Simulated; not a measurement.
Harmonic frequencies (cm⁻¹) at PBE0-D4/def2-TZVP from the program: 68, 115, 190, 234, 257, 333, 382, 416, 481, 548, 594, 686, 850, 920, 1105, 1141, 1150, 1167, 1217, 1236, 1293, 1378, 1390, 1424, 1438, 1486, 3046, 3115, 3142, 3855.

Each molecule was computed in one conformer, which needn't be the lowest.

Which molecule is it?
A. `OCC(F)(F)C(F)F`
B. `BrC1CCCC1`
C. `N#CCCC#N`
D. `CP(C)(C)=O`

A.

Wall-clock times of runs on species here: PBE0-D4/def2-TZVP vibrational analysis (4 runs), 99 s to 3.9 min each. They ran on 2 to 4 threads of various AMD EPYC and Arm Neoverse processors, plus one NVIDIA H100 GPU for 2 of the runs. Shared hosts and GPUs; development build.
